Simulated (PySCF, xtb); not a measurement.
Al(H)(Me)2(OH2) (C2H9AlO), SMILES O.[CH3][AlH][CH3] (of its parts, which are bonded in the computed structure), neutral, multiplicity 1.

Harmonic wavenumbers (cm⁻¹) from GFN2-xTB run with xtb at its own minimum, in rising order: 46, 76, 79, 111, 126, 138, 225, 270, 330, 392, 492, 505, 530, 606, 612, 715, 722, 1339, 1342, 1370, 1477, 1482, 1486, 1490, 1593, 2903, 2909, 2913, 2916, 2940, 2943, 3510, 3524.

Q: What does ωB97X-D3(BJ)/def2-SVP in PySCF give at its own minimum? (An estimate is asked for; the answer gives what the named calculation found.)

A: 85, 97, 110, 145, 155, 181, 370, 409, 452, 517, 567, 594, 654, 687, 739, 756, 789, 1230, 1232, 1438, 1441, 1446, 1449, 1611, 1848, 3033, 3042, 3121, 3126, 3130, 3139, 3827, 3919. Paired by order, the mean absolute difference is 118 cm⁻¹ and the zero-point energies are 60.2 and 64.8 kcal/mol.
